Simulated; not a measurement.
Reactions of C3H7BO2, SMILES `CCBC(=O)O`.

Program: an electronic-structure code. Geometries: PBE0-D4/def2-TZVP. ΔE: electronic, gas phase. CCSD(T)/CBS is the MP2 limit (def2-TZVPP, def2-QZVPP) plus CCSD(T) − MP2 in def2-TZVPP, frozen cores. This one scheme is used for every species. Functionals use def2-TZVPP. One conformer a species, not always the lowest.

```tsv
reaction	r2SCAN-D4 (kJ/mol)	CCSD/CBS(def2) (kJ/mol)	ωB97X-V (kJ/mol)
`CCBC(=O)O` + CH₃SH → `CCBSC` + `O=CO`	-92	-88	-87
`CCBC(=O)O` + `C[NH][AlH2]` → `CC[N](C)[AlH2]` + `BC(=O)O`	76	76	74
`CCBC(=O)O` + `O[SiH3]` → `CCBO[SiH3]` + `O=CO`	-126	-132	-130
`CCBC(=O)O` + `[NH2][AlH2]` → `CC[NH][AlH2]` + `BC(=O)O`	85	84	82
`CCBC(=O)O` + `N[SiH3]` → `CCBN[SiH3]` + `O=CO`	-120	-125	-122
```

(1) Give the CCSD(T)/CBS values in the same order. (An estimate is asked.)

Largest T1 diagnostic: 0.019, for `BC(=O)O`.

## Answers

(1) Computed: -91, 74, -130, 84, -125 kJ/mol.

Wall times of runs on species here: CCSD(T)/def2-QZVPP single point (4 runs), 14 s to 8 min each. They ran on 2 to 4 threads of various AMD EPYC, Arm Neoverse and Intel Xeon processors (where recorded). Some shared hosts; development build.
